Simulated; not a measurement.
The curium ion Cm2+, configuration [Hg] 5f8.5 6p5.5 (fractional occupations, a model configuration).

Method: scalar-relativistic Kohn-Sham, LDA (Slater exchange, Perdew-Wang correlation), spin-polarised, spherical densities, finite nucleus; open shells are filled with parallel spins first (spin-orbit coupling, left out, can overturn this in heavy ions); Fermi nuclear charge, rms radius 5.8153 fm; computed with a radial shooting solver on a logarithmic mesh with Libxc functionals.

Energy parts (eV):
| part | energy |
|---|---|
| total | -848540.33 |
| kinetic | 1014998.24 |
| electron-nucleus | -2163061.24 |
| Hartree | 312987.47 |
| exchange-correlation | -13464.80 |

Orbitals (lengths in bohr, moments of r in powers of bohr; r(90%) holds 90 % of the orbital's charge):
orbital  occ.  eigenvalue (eV)       <r^4>  r(90%)
1s up       1        -128617.3   1.561e-07  0.0238
1s down     1        -128617.3   1.561e-07  0.0238
2s up       1        -24461.18  0.00002091  0.0841
2s down     1        -24461.13  0.00002091  0.0841
2p up       3        -20029.52  0.00001986  0.0830
2p down     3        -20029.47  0.00001986  0.0830
3s up       1        -6269.185   0.0007358   0.204
3s down     1        -6268.583   0.0007357   0.204
3p up       3        -5051.038   0.0009055   0.215
3p down     3        -5050.413   0.0009054   0.215
3d up       5        -4057.983   0.0007028   0.203
3d down     5        -4057.474   0.0007026   0.203
4s up       1        -1644.447     0.01455   0.428
4s down     1        -1643.990     0.01455   0.428
4p up       3        -1246.965     0.02063   0.467
4p down     3        -1246.539     0.02062   0.467
4d up       5        -869.6803     0.02557   0.495
4d down     5        -869.2121     0.02553   0.495
4f up       7        -478.3218     0.02746   0.505
4f down     7        -477.6770     0.02737   0.505
5s up       1        -381.9722      0.2481   0.865
5s down     1        -379.9944      0.2463   0.864
5p up       3        -256.2331      0.4158   0.986
5p down     3        -253.7652      0.4124   0.984
5d up       5        -130.3720      0.8325    1.18
5d down     5        -127.4549      0.8266    1.17
5f up       7         -17.7267       8.947    2.07
5f down   1.5         -14.7946       11.68    2.18
6s up       1         -67.5430       6.083    1.93
6s down     1         -64.5454       6.302    1.95
6p up       3         -38.1959       15.67    2.45
6p down   2.5         -35.8459       16.98    2.50
6d up       0         -13.8197       107.2    3.99
6d down     0         -12.7227       131.6    4.20
7s up       0         -15.3583       214.8    4.72
7s down     0         -14.7301       237.3    4.84

The highest occupied level is 5f down at -14.795 eV. The configuration is held as typed, so some empty levels lie below it. Summed over all electrons, <r^2> = 55.36 bohr^2, which gives a Langevin (diamagnetic) susceptibility term of -43.8 x 10^-6 cm^3/mol. The spin density at the nucleus is -24.10 e/bohr^3 (1s -0.82, 2s -2.91, 3s -13.63, 4s 10.12, 5s -56.13, 6s 39.27). The density falls to 0.001 e/bohr^3 at r = 3.67 bohr.

The run behind this took 0.47 s (wall time) on one thread (processor not recorded).
